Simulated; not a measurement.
Reactions of `[CH3][In]([F])[GeH3]`.

Gas-phase electronic energies from the program, PBE0-D4/def2-TZVP geometries. CCSD(T)/CBS is the MP2 limit (def2-TZVPP, def2-QZVPP) plus CCSD(T) − MP2 in def2-TZVPP, frozen cores. This one scheme is used for every species. Functionals use def2-TZVPP. Elements past krypton have def2 core potentials. For Ge, In, Sn outer-core shells are correlated without core-valence functions, which leaves a few kJ/mol of doubt a bond. Scalar relativity is left out up to krypton. One conformer a species, not always the lowest. Close contacts that the SMILES don't draw, and that count in the energies: O···In 2.38 Å in `[CH3][In]([F])[O][Si](O)(O)O`.

```
                                                                                     reaction  B2PLYP (kJ/mol)
                       `[CH3][In]([F])[GeH3]` + `C=CF` → `[CH3][In]([F])[F]` + `C=[CH][GeH3]`              -61
                     `[CH3][In]([F])[GeH3]` + `N[SiH](F)S` → `CS[SiH](N)F` + `[F][InH][GeH3]`               48
`[CH3][In]([F])[GeH3]` + `N=C([SiH3])[SiH3]` → `N=[C]([SiH3])[GeH3]` + `[CH3][In]([F])[SiH3]`               28
            `[CH3][In]([F])[GeH3]` + `F[SiH](F)Cl` → `[CH3][In]([F])[Cl]` + `F[SiH](F)[GeH3]`               39
                                `[CH3][In]([F])[GeH3]` + NH₃ → `[CH3][In]([NH2])[GeH3]` + H–F               71
                                         `[CH3][In]([F])[GeH3]` + H₂ → `[F][InH][GeH3]` + CH₄              -40
    `[CH3][In]([F])[GeH3]` + `[SnH3][c]1ccccc1` → `[CH3][In]([F])[c]1ccccc1` + `[GeH3][SnH3]`               -2
          `[CH3][In]([F])[GeH3]` + `C#C[SiH2]C#N` → `[CH3][In]([F])[C]#N` + `C#C[SiH2][GeH3]`               42
  `[CH3][In]([F])[GeH3]` + `CCO[Si](O)(O)O` → `[CH3][In]([F])[O][Si](O)(O)O` + `C[CH2][GeH3]`              -75
                      `[CH3][In]([F])[GeH3]` + `FBCF` → `FB[CH2][GeH3]` + `[CH3][In]([F])[F]`             -111
```

Question: Give the CCSD(T)/CBS values in the same order. (An estimate is asked.)

Answer: Computed: -68, 49, 28, 39, 59, -33, -4, 39, -94, -118 kJ/mol.

Largest T1 diagnostic: 0.016, for `[CH3][In]([F])[F]`.

Wall times of runs on species here (2 to 17 atoms): PBE0-D4/def2-TZVPP single point (29 runs), 0.05 to 28 s each on 2 to 4 threads, plus one NVIDIA H100 GPU for 5 of the runs; PBE0-D4/def2-TZVP vibrational analysis (25 runs), 0.15 s to 4.8 min each on 2 to 4 threads, plus one NVIDIA H100 GPU for 3 of the runs. They ran on various AMD EPYC, Arm Neoverse and Intel Xeon processors (where recorded). Some hosts and some GPUs were shared with other jobs. The program was a development build.
